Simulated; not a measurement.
Spin states of [germanium monoxide]+, started from a rough parent molecule geometry. Each multiplicity (2, 4) was relaxed separately, from its own PBE0/def2-TZVP geometry; that of the doublet:

```xyz
2

Ge     0.8858    -0.0013     0.0119
O     -0.8858     0.0013    -0.0119
```

Charge 1. Energies are electronic, without zero-point terms. Only these multiplicities were tried. The multiplicity alone is fixed; the spatial state is the one that the search reached.

Problem. What spin state does frozen-core CCSD(T)/def2-TZVP (unrestricted) prefer here?

Solution. Doublet < quartet. The doublet lies lowest; the quartet follows 73.1 kcal/mol above it.

```csv
state,ΔE (kcal/mol),<S²> of the reference,point group,bonding,Hessian
doublet,0.0,0.76,C∞v,same bonds,minimum
quartet,73.1,3.78,C∞v,Ge–O stretched past covalent bonding distance,minimum
```

- doublet: Bond lengths (Å): Ge1–O2 1.773.
- quartet: Distances (Å): Ge1–O2 2.435.
